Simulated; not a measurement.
Pa2+, 89 electrons, occupied as [Rn] 5f2 6d1.

Calculated with a radial shooting solver on a logarithmic mesh with Libxc functionals: scalar-relativistic Kohn-Sham, PBE, spin-polarised, spherical densities, finite nucleus; open shells are filled with parallel spins first (spin-orbit coupling, left out, can overturn this in heavy ions); Fermi nuclear charge, rms radius 5.6995 fm.

Energy parts (eV):
part                       energy
total                  -739876.13
kinetic                 865171.40
electron-nucleus      -1867389.22
Hartree                 274919.03
exchange-correlation    -12577.34

Orbitals (lengths in bohr, moments of r in powers of bohr; r(max) is where P^2 peaks):
[
 {"orbital": "1s down", "occ.": "1", "eigenvalue (eV)": "-112901.3", "<r>": "0.01388", "r(max)": "0.008291"},
 {"orbital": "1s up", "occ.": "1", "eigenvalue (eV)": "-112901.3", "<r>": "0.01388", "r(max)": "0.008291"},
 {"orbital": "2s up", "occ.": "1", "eigenvalue (eV)": "-21034.41", "<r>": "0.05827", "r(max)": "0.04913"},
 {"orbital": "2s down", "occ.": "1", "eigenvalue (eV)": "-21034.39", "<r>": "0.05827", "r(max)": "0.04913"},
 {"orbital": "2p up", "occ.": "3", "eigenvalue (eV)": "-17554.37", "<r>": "0.05412", "r(max)": "0.04184"},
 {"orbital": "2p down", "occ.": "3", "eigenvalue (eV)": "-17554.35", "<r>": "0.05412", "r(max)": "0.04184"},
 {"orbital": "3s up", "occ.": "1", "eigenvalue (eV)": "-5300.174", "<r>": "0.1503", "r(max)": "0.1390"},
 {"orbital": "3s down", "occ.": "1", "eigenvalue (eV)": "-5300.017", "<r>": "0.1503", "r(max)": "0.1390"},
 {"orbital": "3p up", "occ.": "3", "eigenvalue (eV)": "-4330.731", "<r>": "0.1543", "r(max)": "0.1414"},
 {"orbital": "3p down", "occ.": "3", "eigenvalue (eV)": "-4330.568", "<r>": "0.1543", "r(max)": "0.1414"},
 {"orbital": "3d up", "occ.": "5", "eigenvalue (eV)": "-3472.365", "<r>": "0.1403", "r(max)": "0.1156"},
 {"orbital": "3d down", "occ.": "5", "eigenvalue (eV)": "-3472.234", "<r>": "0.1403", "r(max)": "0.1156"},
 {"orbital": "4s up", "occ.": "1", "eigenvalue (eV)": "-1349.859", "<r>": "0.3260", "r(max)": "0.3097"},
 {"orbital": "4s down", "occ.": "1", "eigenvalue (eV)": "-1349.746", "<r>": "0.3260", "r(max)": "0.3097"},
 {"orbital": "4p up", "occ.": "3", "eigenvalue (eV)": "-1032.825", "<r>": "0.3506", "r(max)": "0.3304"},
 {"orbital": "4p down", "occ.": "3", "eigenvalue (eV)": "-1032.731", "<r>": "0.3506", "r(max)": "0.3304"},
 {"orbital": "4d up", "occ.": "5", "eigenvalue (eV)": "-707.9146", "<r>": "0.3642", "r(max)": "0.3337"},
 {"orbital": "4d down", "occ.": "5", "eigenvalue (eV)": "-707.8113", "<r>": "0.3642", "r(max)": "0.3337"},
 {"orbital": "4f up", "occ.": "7", "eigenvalue (eV)": "-361.7737", "<r>": "0.3622", "r(max)": "0.2908"},
 {"orbital": "4f down", "occ.": "7", "eigenvalue (eV)": "-361.6134", "<r>": "0.3622", "r(max)": "0.2908"},
 {"orbital": "5s up", "occ.": "1", "eigenvalue (eV)": "-307.2503", "<r>": "0.6826", "r(max)": "0.6466"},
 {"orbital": "5s down", "occ.": "1", "eigenvalue (eV)": "-306.6850", "<r>": "0.6820", "r(max)": "0.6463"},
 {"orbital": "5p up", "occ.": "3", "eigenvalue (eV)": "-210.0748", "<r>": "0.7684", "r(max)": "0.7182"},
 {"orbital": "5p down", "occ.": "3", "eigenvalue (eV)": "-209.3140", "<r>": "0.7675", "r(max)": "0.7177"},
 {"orbital": "5d up", "occ.": "5", "eigenvalue (eV)": "-106.3659", "<r>": "0.9074", "r(max)": "0.8156"},
 {"orbital": "5d down", "occ.": "5", "eigenvalue (eV)": "-105.3705", "<r>": "0.9057", "r(max)": "0.8144"},
 {"orbital": "6s up", "occ.": "1", "eigenvalue (eV)": "-59.0217", "<r>": "1.510", "r(max)": "1.385"},
 {"orbital": "6s down", "occ.": "1", "eigenvalue (eV)": "-57.6608", "<r>": "1.509", "r(max)": "1.384"},
 {"orbital": "6p up", "occ.": "3", "eigenvalue (eV)": "-35.7734", "<r>": "1.848", "r(max)": "1.653"},
 {"orbital": "6p down", "occ.": "3", "eigenvalue (eV)": "-34.4122", "<r>": "1.850", "r(max)": "1.652"},
 {"orbital": "5f up", "occ.": "2", "eigenvalue (eV)": "-15.6288", "<r>": "1.538", "r(max)": "1.112"},
 {"orbital": "6d up", "occ.": "1", "eigenvalue (eV)": "-14.4805", "<r>": "2.777", "r(max)": "2.329"},
 {"orbital": "5f down", "occ.": "0", "eigenvalue (eV)": "-14.3256", "<r>": "1.540", "r(max)": "1.108"},
 {"orbital": "6d down", "occ.": "0", "eigenvalue (eV)": "-13.2872", "<r>": "2.808", "r(max)": "2.343"}
]

The highest occupied level is 6d up at -14.480 eV. For comparison, the ionisation energy in NIST's Atomic Spectra Database is 18.6 eV (semi-empirical). In exact Kohn-Sham theory the highest level is minus the ionisation energy, but local and semilocal functionals leave it too shallow, through self-interaction and a potential that decays too fast; potentials with the right tail come closer. Summed over all electrons, <r^2> = 62.32 bohr^2, which gives a Langevin (diamagnetic) susceptibility term of -49.4 x 10^-6 cm^3/mol. The density falls to 0.001 e/bohr^3 at r = 4.08 bohr.

Time and hardware: the calculation behind this needed 0.33 s of wall time on one thread (processor not recorded).
